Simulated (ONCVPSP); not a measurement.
## americium: ONCV pseudisation with PBE, scalar-relativistic reference atom.

The input file (ONCVPSP 4.0.1):

```
# ATOM AND REFERENCE CONFIGURATION
# atsym  z   nc   nv     iexc    psfile
  Am 95.00   12    5        4      upf
#
#   n    l    f
    1    0    2.00
    2    0    2.00
    2    1    6.00
    3    0    2.00
    3    1    6.00
    3    2   10.00
    4    0    2.00
    4    1    6.00
    4    2   10.00
    4    3   14.00
    5    0    2.00
    5    1    6.00
    5    2   10.00
    5    3    7.00
    6    0    2.00
    6    1    6.00
    7    0    1.00
#
# PSEUDOPOTENTIAL AND OPTIMIZATION
# lmax
    3
#
#   l,   rc,      ep,       ncon, nbas, qcut
    0    2.60    0.00    4    9    5.50
    1    2.35    0.00    4    8    7.40
    2    1.40    0.00    4    8    9.90
    3    1.15    0.00    4    8    8.30
#
# LOCAL POTENTIAL
# lloc, lpopt,  rc(5),   dvloc0
    4    4    0.80    4.00
#
# VANDERBILT-KLEINMAN-BYLANDER PROJECTORs
# l, nproj, debl
    0    3    2.90
    1    1    3.80
    2    2    1.30
    3    1    0.30
#
# MODEL CORE CHARGE
# icmod, fcfact, rcfact
    3    3.75    1.05
#
# LOG DERIVATIVE ANALYSIS
# epsh1, epsh2, depsh
   -6.00    5.00    0.04
#
# OUTPUT GRID
# rlmax, drl
    6.00    0.01
#
# TEST CONFIGURATIONS
# ncnf
    4
# nvcnf
#   n    l    f
    5
    5    2   10.00
    5    3    7.00
    6    0    2.00
    6    1    6.00
    7    0    2.00
#
    5
    5    2   10.00
    5    3    7.00
    6    0    2.00
    6    1    6.00
    7    0    0.00
#
    5
    5    2   10.00
    5    3    6.00
    6    0    2.00
    6    1    6.00
    7    0    0.00
#
    6
    5    2   10.00
    5    3    6.00
    6    0    2.00
    6    1    6.00
    7    0    1.00
    6    2    1.00
#
```

Command:

```bash
oncvpsp.x < Am.dat > Am.out
```

Output (shortened: citation, most of the input echo, consistency checks and plot data are left out):

```
ONCVPSP  (Optimized Norm-Conservinng Vanderbilt PSeudopotential)
scalar-relativistic version 4.0.1

#   n    l    f        energy (Ha)
    1    0    2.00    -4.6182020E+03
    2    0    2.00    -8.7435166E+02
    2    1    6.00    -7.1713857E+02
    3    0    2.00    -2.2317072E+02
    3    1    6.00    -1.7990467E+02
    3    2   10.00    -1.4442395E+02
    4    0    2.00    -5.8071006E+01
    4    1    6.00    -4.3969326E+01
    4    2   10.00    -3.0484171E+01
    4    3   14.00    -1.6423778E+01
    5    0    2.00    -1.3208059E+01
    5    1    6.00    -8.7833133E+00
    5    2   10.00    -4.3149683E+00
    5    3    7.00    -3.2360477E-01
    6    0    2.00    -2.1006446E+00
    6    1    6.00    -1.0729720E+00
    7    0    1.00    -3.3198694E-01

Reference configufation results
  iterations    32
  all-electron total energy (Ha)   -3.03901875D+04

Begin loop to  construct optimized pseudo wave functions
and semi-local pseudopoentials for all angular momenta

   Wellstate for l =  0  n =  9
     eigenvalue =   2.5680
     asymptotic potential =   3.0680
     half-point radius =  4.0464

Calculating optimized projector #   1

 for l=   0

    Fraction of norm inside rc  0.987480
    Optimizing pswf for qcut=   5.50 a_B^-1,  ecut=  15.11 Ha
    Residual kinetic energy error=  4.99D-08 Ha

    Energy error per electron        Cutoff
         Ha          eV             Ha
         0.01000     0.27211        5.03
         0.00100     0.02721        8.50
         0.00010     0.00272       10.61
         0.00001     0.00027       12.30

Calculating optimized projector #   2

 for l=   0

    Fraction of norm inside rc  0.161705
    Optimizing pswf for qcut=   5.50 a_B^-1,  ecut=  15.11 Ha
    Residual kinetic energy error=  2.85D-07 Ha

    Energy error per electron        Cutoff
         Ha          eV             Ha
         0.01000     0.27211        3.04
         0.00100     0.02721        8.52
         0.00010     0.00272       10.94
         0.00001     0.00027       12.82

Calculating optimized projector #   3

 for l=   0

    Fraction of norm inside rc  0.135894
    Optimizing pswf for qcut=   5.50 a_B^-1,  ecut=  15.11 Ha
    Residual kinetic energy error=  6.76D-05 Ha

    Energy error per electron        Cutoff
         Ha          eV             Ha
         0.01000     0.27211        8.86
         0.00100     0.02721       11.83
         0.00010     0.00272       14.63
         0.00001     0.00027       27.93

Calculating optimized projector #   1

 for l=   1

    Fraction of norm inside rc  0.856415
    Optimizing pswf for qcut=   7.40 a_B^-1,  ecut=  27.39 Ha
    Residual kinetic energy error=  1.21D-08 Ha

    Energy error per electron        Cutoff
         Ha          eV             Ha
         0.01000     0.27211       10.01
         0.00100     0.02721       14.25
         0.00010     0.00272       17.58
         0.00001     0.00027       20.27

WARNING wellstate: negative energy specified for n= 6 l=  2
WARNING scattering state with energy  0.25000000
WARNING will be used for the first projector

   Wellstate for l =  2  n =  7
     eigenvalue =   0.2500
     asymptotic potential =   0.7500
     half-point radius =  6.2104

Calculating optimized projector #   1

 for l=   2

    Fraction of norm inside rc  0.964219
    Optimizing pswf for qcut=   9.91 a_B^-1,  ecut=  49.11 Ha
    Residual kinetic energy error=  5.88D-05 Ha

    Energy error per electron        Cutoff
         Ha          eV             Ha
         0.01000     0.27211       36.42
         0.00100     0.02721       42.57
         0.00010     0.00272       48.14
         0.00001     0.00027      109.55

Calculating optimized projector #   2

 for l=   2

    Fraction of norm inside rc  0.031881
    Optimizing pswf for qcut=   9.91 a_B^-1,  ecut=  49.11 Ha
    Residual kinetic energy error=  1.50D-05 Ha

    Energy error per electron        Cutoff
         Ha          eV             Ha
         0.01000     0.27211       28.83
         0.00100     0.02721       37.44
         0.00010     0.00272       44.34
         0.00001     0.00027       51.12

Calculating optimized projector #   1

 for l=   3

    Fraction of norm inside rc  0.469065
    Optimizing pswf for qcut=   8.30 a_B^-1,  ecut=  34.47 Ha
    Residual kinetic energy error=  7.94D-02 Ha

    Energy error per electron        Cutoff
         Ha          eV             Ha
         0.01000     0.27211      109.12
         0.00100     0.02721      194.81
         0.00010     0.00272      225.81
         0.00001     0.00027      332.11

Construct Vanderbilt / Kleinmman-Bylander projectors

B matrix Hermiticity error, ll=   0
   1   2    1.9772E-04
   1   3    5.9995E-04
   2   3   -1.5920E-04

  Orthonormal projector coefficients  2.2052E+01  3.1035E+00  5.2713E-01

B matrix Hermiticity error, ll=   2
   1   2   -7.0551E-04

  Orthonormal projector coefficients -3.3507E+02  5.3879E+00

Model core correction analysis
  based on d2Exc/dn_idn_j

d2excae - all-electron derivatives

   -2.537786D-02   -1.431744D-02   -8.153538D-03   -3.902244D-03
   -7.777182D-04
   -1.431749D-02   -1.467718D-02   -1.505823D-02   -1.181376D-02
   -3.319490D-03
   -8.153444D-03   -1.505806D-02   -2.194392D-02   -1.732428D-02
   -1.772473D-03
   -3.902201D-03   -1.181354D-02   -1.732422D-02   -1.964448D-02
   -4.591348D-03
   -7.777171D-04   -3.319074D-03   -1.771715D-03   -4.588733D-03
   -3.209794D-02

d2excps - pseudofunction derivatives with no core correction

   -3.717026D-02   -1.862912D-02   -1.679608D-02   -5.497120D-03
   -1.541834D-03
   -1.862932D-02   -1.709739D-02   -1.652166D-02   -1.329826D-02
   -3.392767D-03
   -1.679639D-02   -1.652161D-02   -1.838142D-02   -1.542618D-02
   -1.652772D-03
   -5.497119D-03   -1.329805D-02   -1.542601D-02   -1.963400D-02
   -4.519591D-03
   -1.541858D-03   -3.392351D-03   -1.651937D-03   -4.516975D-03
   -3.208507D-02

rms 2nd derivative error    3.828253E-03

rmatch, rhocmatch    0.6865   44.4444

Teter function model core charge with specified parameters

d2excps - pseudofunction derivatives with core correction

   -3.320900D-02   -1.790019D-02   -1.506074D-02   -5.417339D-03
   -1.355467D-03
   -1.790035D-02   -1.702740D-02   -1.634395D-02   -1.330936D-02
   -3.372120D-03
   -1.506085D-02   -1.634391D-02   -1.762529D-02   -1.540635D-02
   -1.570608D-03
   -5.417337D-03   -1.330915D-02   -1.540619D-02   -1.964028D-02
   -4.517098D-03
   -1.355482D-03   -3.371704D-03   -1.569845D-03   -4.514482D-03
   -3.207617D-02

rms 2nd derivative error    3.013903E-03

Pseudoatom total energy -290.368113

Diagnostic tests using Vanderbilt-Kleinman-Bylander pseudopotentials
  1 or more projectors used as specified by nproj input data

   l    rcore       rmatch      e in        delta e   norm test  slope test

   0   2.6062744   2.6854065  -2.1006446   0.0000009   1.0001731   1.0001591
   0   2.6062744   2.6854065  -0.3319869   0.0000005   1.0000241   1.0000193
   0   2.6062744   2.6854065   2.5680131   0.0000139   1.0002858   1.0002858

   1   2.3542602   2.4257407  -1.0729720  -0.0000014   0.9999973   1.0000022

   2   1.4074343   1.4501670  -4.3149683   0.0003514   1.0000739   1.0001386
   2   1.4074343   1.4501670   0.2500000   0.0004354   1.0006908   1.0006908

   3   1.1553000   1.1903774  -0.3236048   0.0000748   1.0000294   0.9999662

 Testing for bound ghosts
   n   l    E NL Schr. Eq   E Basis Diag.   E Cutoff

       0                       -7.952107     66.40  WARNING - GHOST(-)
   1   0       -2.100644       -2.100626     66.40
   2   0       -0.331986       -0.327399     66.40

       1                       -8.186349     40.33  WARNING - GHOST(-)
   2   1       -1.072973       -1.072941     40.33

       2                     -304.560840    175.41  WARNING - GHOST(-)
   3   2       -4.314617       -4.314610    175.41

   4   3       -0.323530       -0.304019    221.29

 Testing for highly-localized positive-energy ghosts
       l    <radius>/rc     E Basis Diag.   E Cutoff

Test configuration 0

   n   l     f        eae           eps        diff
   1   0  2.0000-4618.20201484
   2   0  2.0000 -874.35166098
   2   1  6.0000 -717.13857412
   3   0  2.0000 -223.17071999
   3   1  6.0000 -179.90466901
   3   2 10.0000 -144.42394926
   4   0  2.0000  -58.07100566
   4   1  6.0000  -43.96932587
   4   2 10.0000  -30.48417082
   4   3 14.0000  -16.42377823
   5   0  2.0000  -13.20805925
   5   1  6.0000   -8.78331328
   5   2 10.0000   -4.31496835   -4.31461699    3.51D-04
   5   3  7.0000   -0.32360477   -0.32352999    7.48D-05
   6   0  2.0000   -2.10064463   -2.10064373    8.98D-07
   6   1  6.0000   -1.07297196   -1.07297336   -1.41D-06
   7   0  1.0000   -0.33198694   -0.33198640    5.38D-07

    Total energies and differences
      AE_ref= -3.03901875D+04  AE_tst= -3.03901875D+04  dif=  0.00D+00
      PS_ref= -2.90368113D+02  PS_tst= -2.90368113D+02  dif=  2.84D-13
      PSP excitation error= -2.84D-13

Test configuration 1

   n   l     f        eae           eps        diff
   1   0  2.0000-4617.97114484
   2   0  2.0000 -874.12183185
   2   1  6.0000 -716.90870988
   3   0  2.0000 -222.94182834
   3   1  6.0000 -179.67577888
   3   2 10.0000 -144.19502861
   4   0  2.0000  -57.84196887
   4   1  6.0000  -43.74026763
   4   2 10.0000  -30.25512261
   4   3 14.0000  -16.19482885
   5   0  2.0000  -12.97892334
   5   1  6.0000   -8.55394352
   5   2 10.0000   -4.08512119   -4.08382434    1.30D-03
   5   3  7.0000   -0.09295913   -0.09267807    2.81D-04
   6   0  2.0000   -1.86776782   -1.86807587   -3.08D-04
   6   1  6.0000   -0.84007027   -0.84025625   -1.86D-04
   7   0  2.0000   -0.14248100   -0.14250022   -1.92D-05

    Total energies and differences
      AE_ref= -3.03901875D+04  AE_tst= -3.03904224D+04  dif= -2.35D-01
      PS_ref= -2.90368113D+02  PS_tst= -2.90603231D+02  dif= -2.35D-01
      PSP excitation error=  1.89D-04

Test configuration 2

   n   l     f        eae           eps        diff
   1   0  2.0000-4618.47040892
   2   0  2.0000 -874.61854789
   2   1  6.0000 -717.40550057
   3   0  2.0000 -223.43631164
   3   1  6.0000 -180.17025589
   3   2 10.0000 -144.68957871
   4   0  2.0000  -58.33676265
   4   1  6.0000  -44.23510238
   4   2 10.0000  -30.74992767
   4   3 14.0000  -16.68940170
   5   0  2.0000  -13.47382643
   5   1  6.0000   -9.04933768
   5   2 10.0000   -4.58150924   -4.58283736   -1.33D-03
   5   3  7.0000   -0.58997713   -0.59028054   -3.03D-04
   6   0  2.0000   -2.37007520   -2.36988386    1.91D-04
   6   1  6.0000   -1.34045062   -1.34015309    2.98D-04

    Total energies and differences
      AE_ref= -3.03901875D+04  AE_tst= -3.03897511D+04  dif=  4.36D-01
      PS_ref= -2.90368113D+02  PS_tst= -2.89931389D+02  dif=  4.37D-01
      PSP excitation error= -3.05D-04

Test configuration 3

   n   l     f        eae           eps        diff
   1   0  2.0000-4619.00808984
   2   0  2.0000 -875.16474365
   2   1  6.0000 -717.95118913
   3   0  2.0000 -223.99135131
   3   1  6.0000 -180.72526608
   3   2 10.0000 -145.24430379
   4   0  2.0000  -58.89002363
   4   1  6.0000  -44.78798892
   4   2 10.0000  -31.30280152
   4   3 14.0000  -17.24324240
   5   0  2.0000  -14.02398597
   5   1  6.0000   -9.59600942
   5   2 10.0000   -5.12067394   -5.11993256    7.41D-04
   5   3  6.0000   -1.08598031   -1.08435461    1.63D-03
   6   0  2.0000   -2.85730385   -2.86378888   -6.49D-03
   6   1  6.0000   -1.79009583   -1.78893365    1.16D-03

    Total energies and differences
      AE_ref= -3.03901875D+04  AE_tst= -3.03889171D+04  dif=  1.27D+00
      PS_ref= -2.90368113D+02  PS_tst= -2.89099531D+02  dif=  1.27D+00
      PSP excitation error=  1.75D-03

Test configuration 4

   n   l     f        eae           eps        diff
   1   0  2.0000-4618.36693787
   2   0  2.0000 -874.52427705
   2   1  6.0000 -717.31065896
   3   0  2.0000 -223.35400322
   3   1  6.0000 -180.08795809
   3   2 10.0000 -144.60668610
   4   0  2.0000  -58.25292177
   4   1  6.0000  -44.15089351
   4   2 10.0000  -30.66572162
   4   3 14.0000  -16.60645452
   5   0  2.0000  -13.38769279
   5   1  6.0000   -8.95944594
   5   2 10.0000   -4.48326640   -4.48019128    3.08D-03
   5   3  6.0000   -0.45297980   -0.45110389    1.88D-03
   6   0  2.0000   -2.21921288   -2.22631509   -7.10D-03
   6   1  6.0000   -1.16438741   -1.16381579    5.72D-04
   7   0  1.0000   -0.35798080   -0.35839411   -4.13D-04
   6   2  1.0000   -0.28914943   -0.28899679    1.53D-04

    Total energies and differences
      AE_ref= -3.03901875D+04  AE_tst= -3.03900666D+04  dif=  1.21D-01
      PS_ref= -2.90368113D+02  PS_tst= -2.90249765D+02  dif=  1.18D-01
      PSP excitation error=  2.54D-03
```

Note: ghosts flagged at negative energy: s at -216.4 eV, p at -222.8 eV, d at -8287.5 eV; no localised positive-energy state flagged. A true bound ghost makes a file unfit for plane-wave use.

The run took about 6.7 s on one core of a shared server CPU.
